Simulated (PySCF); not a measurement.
# C6H6F2O: full NMR table

```yaml
Formula: C6H6F2O
SMILES: C=C1C=C(OC(F)F)C1
InChI: InChI=1S/C6H6F2O/c1-4-2-5(3-4)9-6(7)8/h2,6H,1,3H2
Point_group_of_the_computed_structure: C1
Degrees_of_unsaturation: 3
Carbon_signals: 6
Proton_signals: 5
```

Bonds (- single, = double, # triple, : aromatic): C1=C2 1.319 Å, C2-C3 1.465 Å, C3=C4 1.342 Å, C4-O5 1.365 Å, O5-C6 1.354 Å, C6-F7 1.338 Å, C6-F8 1.355 Å, C4-C9 1.506 Å, C9-C2 1.530 Å. C1 carries H10, H11; C3 carries H12; C6 carries H13; C9 carries H14, H15. H10 is cis to C3; H11 is trans to C3.

All values are calculated (PySCF 2.14): structure optimised with GFN2-xTB, σ from GIAO-PBE0/pcSseg-1. No solvent, one averaged value for each set of equivalent atoms, a single conformation, non-relativistic Hamiltonian.

Referencing at the same level of theory: $^{1}$H (σref 31.72), $^{13}$C (σref 186.93) against TMS; $^{19}$F (σref 170.95) vs CFCl3; $^{17}$O (σref 336.08) against H2O.

| carbon | δC, type | δH (multiplicity) | HMBC from (2–3 bonds) | span of the C tensor (ppm) |
| --- | --- | --- | --- | --- |
| C1 | 103.4, CH2 | H10 5.19 (br s); H11 4.93 (br s) | H12, H14/H15 | 178 |
| C2 | 143.5, C | – | H12, H10, H11, H14/H15 | 237 |
| C3 | 116.0, CH | 5.41 (s) | H10, H11, H14/H15 | 136 |
| C4 | 164.9, C | – | H13, H12, H14/H15 | 187 |
| C6 | 122.2, CH | 6.75 (m) | – | 29 |
| C9 | 42.5, CH2 | 3.28 (s) | H12, H10, H11 | 32 |

Other nuclei:
```tsv
atoms	nucleus	environment	δ (ppm)	σ (ppm)
F7/F8	$^{19}$F	fluorine of a CF2 group	-100.3	271.2
O5	$^{17}$O	ether oxygen	197.0	139.0
```

- Carbon types of the structure: 2 × C, 2 × CH, 2 × CH2, which accounts for all hydrogens.
- δC 164.9: alkene carbon bearing oxygen; an sp2 carbon further deshielded by the attached heteroatom.
- δC 143.5: fully substituted alkene carbon; the olefinic region.
- δC 122.2: sp3 CH bonded to 2 F and O; 3 electronegative neighbours deshield it.
- δC 116.0: β carbon of an enol-ether or enamine type C=C.
- δC 103.4: terminal =CH2 carbon; as expected for a trigonal carbon in a double bond.

Splittings by $^{19}$F in the carbon and heteronuclear signals aren't shown, as no couplings were computed. Shifts are as computed. Against solution values, carbons near 30 ppm lie about +3 ppm off and those near 130 ppm about +5 ppm. Of 1211 compounds with measured shifts, 218 miss one by over three times the rms of a fit or turn the order of signals round; such compounds aren't used in these exercises. Unscaled 19F shifts against computed CFCl3 carry errors that often reach 10 to 50 ppm. Experimental scales use liquid or dissolved standards, which lie at an offset from isolated H2O (liquid H2O: subtract about 36 ppm). No couplings were computed; multiplicities are counted from neighbouring protons, with m where these are inequivalent, close in shift, in a saturated or five-membered ring or joined by F or P, and br s for small geminal =CH2 splittings.

Time and hardware: the PBE0/pcSseg-1 NMR shielding run behind this (15 atoms in its input) took 44 s of wall time on one thread of Arm Neoverse N1, with a peak memory of 0.82 GiB. The host was shared, so the time is rough.
